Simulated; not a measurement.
All-electron atom: Np II in [Rn] 5f4 6d1 7s1 (the NIST ground configuration). All-electron calculation, scalar-relativistic Kohn-Sham, LDA (Slater exchange, VWN5 correlation), spin-unpolarised, spherical densities, finite nucleus; Fermi nuclear charge, rms radius 5.7436 fm. Program: a radial shooting solver on a logarithmic mesh with Libxc functionals. Some entries of the table are withheld. Estimate them.

orbital,occ.,eigenvalue (hartree),<r> (bohr)
1s,2,(1),0.01345
2s,2,(2),(3)
2p,6,-680.4143,0.05270
3s,2,-208.2558,0.1456
3p,6,(4),0.1500
3d,10,-135.8805,0.1365
4s,2,-53.58499,0.3150
4p,6,-40.85439,0.3397
4d,10,-28.18899,0.3522
4f,14,-14.82573,0.3474
5s,2,-12.19214,0.6526
5p,6,-8.21643,0.7352
5d,10,-4.07685,0.8616
6s,2,-2.07011,1.435
6p,6,(5),1.777
5f,4,-0.39126,1.396
7s,1,-0.35691,3.671
6d,1,-0.29881,2.909

Answer. 
(1) 1s eigenvalue (hartree): -4371.095
(2) 2s eigenvalue (hartree): -821.0558
(3) 2s <r> (bohr): 0.05643
(4) 3p eigenvalue (hartree): -169.2987
(5) 6p eigenvalue (hartree): -1.11627

The calculation behind this took 3.6 s on one thread (processor not recorded).
